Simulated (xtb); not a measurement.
C₅H₁₃N₂ (SMILES C[N]CCN(C)C), doublet, from a rough starting geometry; GFN2-xTB (xtb 6.7.1).

The xtb input:
```
$ xtb mol.xyz --gfn 2 --uhf 1 --opt vtight --json

# file mol.xyz
20

C      3.34039610    -0.09682159    -0.74163197
N      2.29208785    -0.44206278     0.04555850
C      1.06399091     0.26702326    -0.11846965
C     -0.18026286    -0.57952147     0.18499135
N     -1.42829953     0.12063161    -0.02802429
C     -1.68028459     0.92610341     1.09952480
C     -2.52051984    -0.72552198    -0.42024382
H      3.09339221     0.60040061    -1.63635492
H      4.10651442     0.44256060    -0.17216238
H      3.90170889    -0.95790302    -1.15343889
H      1.03598441     1.05118695     0.63063031
H      0.97759480     0.79258982    -1.07336783
H     -0.06549003    -1.40161709    -0.55888558
H     -0.07535418    -1.05739781     1.18379318
H     -2.60285350     1.54125388     0.92576789
H     -0.90081594     1.66634460     1.22327726
H     -1.92161971     0.44731691     1.98759365
H     -2.75536178    -1.44909652     0.44852381
H     -2.24796479    -1.29183814    -1.31244916
H     -3.36369667    -0.06745268    -0.62288263
```

The log (banner, timings and long lists left out):

```
   ID    Z sym.   atoms
    1    6 C      1, 3, 4, 6, 7
    2    7 N      2, 5
    3    1 H      8-20

           -------------------------------------------------
          |                Calculation Setup                |
           -------------------------------------------------

           -------------------------------------------------
          |                 G F N 2 - x T B                 |
           -------------------------------------------------

          ...................................................
          :                      SETUP                      :
          :.................................................:
          :  # basis functions                  41          :
          :  # atomic orbitals                  41          :
          :  # shells                           27          :
          :  # electrons                        43          :
          :  max. iterations                   250          :
          :  Hamiltonian                  GFN2-xTB          :
          :  restarted?                      false          :
          :  GBSA solvation                  false          :
          :  PC potential                    false          :
          :  electronic temp.          300.0000000     K    :
          :  accuracy                    1.0000000          :
          :  -> integral cutoff          0.2500000E+02      :
          :  -> integral neglect         0.1000000E-07      :
          :  -> SCF convergence          0.1000000E-05 Eh   :
          :  -> wf. convergence          0.1000000E-03 e    :
          :  Broyden damping             0.4000000          :
          :  net charge                          0          :
          :  unpaired electrons                  1          :
          ...................................................

 iter      E             dE          RMSdq      gap      omega  full diag
   1    -23.3357139 -0.233357E+02  0.278E+00    9.09       0.0  T
   2    -23.3694940 -0.337801E-01  0.162E+00    9.30       1.0  T
   3    -23.3705913 -0.109731E-02  0.684E-01    9.46       1.0  T
   4    -23.3707226 -0.131296E-03  0.947E-02    9.42       1.0  T
   5    -23.3707683 -0.456487E-04  0.458E-02    9.45       1.0  T
   6    -23.3707707 -0.240708E-05  0.184E-02    9.43       1.2  T
   7    -23.3707735 -0.278072E-05  0.368E-03    9.44       6.1  T
   8    -23.3707735 -0.838925E-07  0.147E-03    9.44      15.2  T
   9    -23.3707736 -0.436079E-08  0.280E-04    9.44      79.7  T
  10    -23.3707736 -0.212861E-09  0.899E-05    9.44     248.7  T

   *** convergence criteria satisfied after 10 iterations ***

         :::::::::::::::::::::::::::::::::::::::::::::::::::::
         ::                     SUMMARY                     ::
         :::::::::::::::::::::::::::::::::::::::::::::::::::::
         :: total energy             -23.078501341507 Eh    ::
         :: gradient norm              0.126551131674 Eh/a0 ::
         :: HOMO-LUMO gap              9.435986582617 eV    ::
         ::.................................................::
         :: SCC energy               -23.370773922649 Eh    ::
         :: -> isotropic ES            0.015096976257 Eh    ::
         :: -> anisotropic ES          0.006787812864 Eh    ::
         :: -> anisotropic XC          0.021916877333 Eh    ::
         :: -> dispersion             -0.011650799553 Eh    ::
         :: repulsion energy           0.292272581142 Eh    ::
         :: add. restraining           0.000000000000 Eh    ::
         :: total charge               0.000000000259 e     ::
         :::::::::::::::::::::::::::::::::::::::::::::::::::::

      -----------------------------------------------------------
     |                   =====================                   |
     |                        A N C O P T                        |
     |                   =====================                   |
     |               Approximate Normal Coordinate               |
[...]
 * total energy  :   -23.0963573 Eh     change       -0.2345042E-05 Eh
 * total energy  :   -23.0963585 Eh     change       -0.1161020E-05 Eh
 * total energy  :   -23.0963581 Eh     change        0.4125569E-06 Eh
 * total energy  :   -23.0963591 Eh     change       -0.1020653E-05 Eh
 * total energy  :   -23.0963597 Eh     change       -0.6224956E-06 Eh
 * total energy  :   -23.0963613 Eh     change       -0.1586738E-05 Eh
 * total energy  :   -23.0963616 Eh     change       -0.3280129E-06 Eh
 * total energy  :   -23.0963617 Eh     change       -0.1158585E-06 Eh
 * total energy  :   -23.0963619 Eh     change       -0.1706490E-06 Eh
 * total energy  :   -23.0963621 Eh     change       -0.2200343E-06 Eh
 * total energy  :   -23.0963623 Eh     change       -0.2157183E-06 Eh
 * total energy  :   -23.0963624 Eh     change       -0.8033376E-07 Eh
   *** GEOMETRY OPTIMIZATION CONVERGED AFTER 52 ITERATIONS ***
         :: total energy             -23.096362424505 Eh    ::
[...]

     #   Z          covCN         q      C6AA      α(0)
     1   6 C        3.698    -0.009    20.902     6.539
     2   7 N        1.821    -0.287    28.288     7.881
     3   6 C        3.746     0.029    20.157     6.404
     4   6 C        3.752     0.011    20.453     6.449
     5   7 N        2.726    -0.144    24.107     7.292
     6   6 C        3.708    -0.038    21.391     6.610
     7   6 C        3.705    -0.036    21.366     6.608
     8   1 H        0.923     0.009     2.906     2.666
     9   1 H        0.924     0.051     2.303     2.373
    10   1 H        0.923     0.050     2.321     2.382
    11   1 H        0.924     0.044     2.399     2.422
    12   1 H        0.923     0.016     2.797     2.615
    13   1 H        0.924     0.039     2.456     2.451
    14   1 H        0.924     0.035     2.513     2.479
    15   1 H        0.925     0.045     2.388     2.416
    16   1 H        0.925     0.049     2.329     2.387
    17   1 H        0.923     0.022     2.700     2.570
    18   1 H        0.923     0.021     2.712     2.575
    19   1 H        0.925     0.045     2.379     2.412
    20   1 H        0.925     0.046     2.368     2.406

 Mol. C6AA /au·bohr⁶  :       2866.657717
 Mol. C8AA /au·bohr⁸  :      58561.158492
 Mol. α(0) /au        :         79.939743

Wiberg/Mayer (AO) data.
largest (>0.10) Wiberg bond orders for each atom

 ---------------------------------------------------------------------------
     #   Z sym  total        # sym  WBO       # sym  WBO       # sym  WBO
 ---------------------------------------------------------------------------
     1   6 C    3.993 --     2 N    1.117     8 H    0.967     9 H    0.954
                            10 H    0.926
     2   7 N    2.567 --     3 C    1.148     1 C    1.117
     3   6 C    3.989 --     2 N    1.148    11 H    0.953    12 H    0.952
                             4 C    0.890
     4   6 C    3.976 --     5 N    1.037    13 H    0.973    14 H    0.968
                             3 C    0.890
     5   7 N    3.228 --     4 C    1.037     6 C    1.016     7 C    1.013
     6   6 C    3.983 --     5 N    1.016    15 H    0.982    16 H    0.980
                            17 H    0.971
     7   6 C    3.984 --     5 N    1.013    19 H    0.981    20 H    0.981
                            18 H    0.973
     8   1 H    1.000 --     1 C    0.967
     9   1 H    0.993 --     1 C    0.954
    10   1 H    0.993 --     1 C    0.926
    11   1 H    0.998 --     3 C    0.953
    12   1 H    1.000 --     3 C    0.952
    13   1 H    0.998 --     4 C    0.973
    14   1 H    0.999 --     4 C    0.968
    15   1 H    0.998 --     6 C    0.982
    16   1 H    0.997 --     6 C    0.980
    17   1 H    0.999 --     6 C    0.971
    18   1 H    0.999 --     7 C    0.973
    19   1 H    0.998 --     7 C    0.981
    20   1 H    0.998 --     7 C    0.981
 ---------------------------------------------------------------------------

Topologies differ in total number of bonds
Writing topology from bond orders to xtbtopo.mol

molecular dipole:
                 x           y           z       tot (Debye)
 q only:       -0.754      -0.206      -0.141
   full:       -0.961      -0.461      -0.338       2.842
molecular quadrupole (traceless):
                xx          xy          yy          xz          yz          zz
 q only:       -0.455      -2.055       0.354      -2.346       1.361       0.101
  q+dip:       -2.459      -2.234       1.144      -5.202       0.668       1.316
   full:       -1.975      -2.123       1.193      -5.490       1.038       0.782

optimized geometry written to: xtbopt.xyz

           -------------------------------------------------
          | TOTAL ENERGY              -23.096362424505 Eh   |
          | GRADIENT NORM               0.000090851616 Eh/α |
          | HOMO-LUMO GAP               9.379795414128 eV   |
           -------------------------------------------------

normal termination of xtb
```
